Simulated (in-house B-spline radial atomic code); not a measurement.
Configurations of Fr, with energies counted from [Rn] 7s1. Computed with an all-electron radial atomic-structure program (B-spline basis): Dirac-Hartree-Fock, average of configuration, Fermi nucleus of rms radius 5.6951 fm. Energies include first-order Breit, QED and recoil terms.

Occupations are held fixed; configurations that lie above the ionisation limit could autoionise.

```csv
configuration,E - E(ref) (eV),highest orbital,its <r> (bohr)
[Xe] 4f14 5d10 6s2 (6p1/2)2 (6p3/2)3 7s1 (8p1/2)1,13.062,8p1/2,15.68
[Xe] 4f14 5d10 6s2 (6p1/2)2 (6p3/2)3 7s1 (10d5/2)1,14.004,10d5/2,61.07
[Xe] 4f14 (5d3/2)4 (5d5/2)5 6s2 6p6 7s1 (8p1/2)1,61.44,8p1/2,15.48
[Xe] 4f14 (5d3/2)4 (5d5/2)5 6s2 6p6 7s1 (11d3/2)1,62.472,11d3/2,80.53
```

Order these further configurations by energy, lowest first.
A. [Kr] 4d10 4f14 5s2 (5p1/2)2 (5p3/2)3 5d10 6s2 6p6 7s1 (8p1/2)1
B. [Rn] (10d3/2)1
C. [Xe] 4f14 (5d3/2)4 (5d5/2)5 6s2 6p6 7s1 (8f7/2)1
D. [Kr] 4d10 4f14 5s2 (5p1/2)2 (5p3/2)3 5d10 6s2 6p6 7s1 (7d5/2)1

B (3.2825 eV), C (62.437 eV), A (150.43 eV), D (150.56 eV).

Time and hardware: 9 timed runs behind this needed 2.8 to 10 s of wall time each (median 5.1 s), on one thread (processor not recorded).
